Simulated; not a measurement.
Values are calculated unless marked as measured or tabulated.
All-electron atom: Pu+ in [Rn] 5f5 6d1 7s1 (not the ground configuration).

Level of theory: scalar-relativistic Kohn-Sham, LDA (Slater exchange, Perdew-Wang correlation), spin-unpolarised, spherical densities, finite nucleus; Fermi nuclear charge, rms radius 5.8948 fm (a radial shooting solver on a logarithmic mesh with Libxc functionals).

Energy parts (hartree):
part                       energy
total                 -29534.3191
kinetic                34988.7098
electron-nucleus      -74983.5277
Hartree                10936.2963
exchange-correlation    -475.7975

Orbitals (lengths in bohr, moments of r in powers of bohr; <r^-3> diverges for s and p1/2; r(90%) holds 90 % of the orbital's charge):
| orbital | occ. | eigenvalue (hartree) | r(90%) | <r^-3> | <r^2> |
|---|---|---|---|---|---|
| 1s | 2 | -4486.931 | 0.0246 | - | 0.0002467 |
| 2s | 2 | -846.3198 | 0.0868 | - | 0.003674 |
| 2p | 6 | -698.6738 | 0.0851 | 52030 | 0.003318 |
| 3s | 2 | -215.4316 | 0.211 | - | 0.02353 |
| 3p | 6 | -174.6406 | 0.221 | 12720 | 0.02542 |
| 3d | 10 | -140.2252 | 0.208 | 1388 | 0.02119 |
| 4s | 2 | -55.80044 | 0.443 | - | 0.1081 |
| 4p | 6 | -42.47634 | 0.482 | 3386 | 0.1268 |
| 4d | 10 | -29.42043 | 0.512 | 337.9 | 0.1380 |
| 4f | 14 | -15.72080 | 0.526 | 76.26 | 0.1354 |
| 5s | 2 | -12.77523 | 0.901 | - | 0.4562 |
| 5p | 6 | -8.58976 | 1.02 | 827.7 | 0.5820 |
| 5d | 10 | -4.28389 | 1.22 | 67.88 | 0.8037 |
| 6s | 2 | -2.14797 | 1.99 | - | 2.199 |
| 6p | 6 | -1.14537 | 2.52 | 132.4 | 3.415 |
| 5f | 5 | -0.42708 | 2.16 | 6.998 | 2.193 |
| 7s | 1 | -0.36257 | 5.20 | - | 14.62 |
| 6d | 1 | -0.29906 | 4.41 | 4.666 | 9.614 |

The highest occupied level is 6d at -8.138 eV. The electron density at the nucleus is 7.99e+06 e/bohr^3 (large components only).

Time and hardware: the calculation behind this needed 0.18 s of wall time on one thread (processor not recorded).
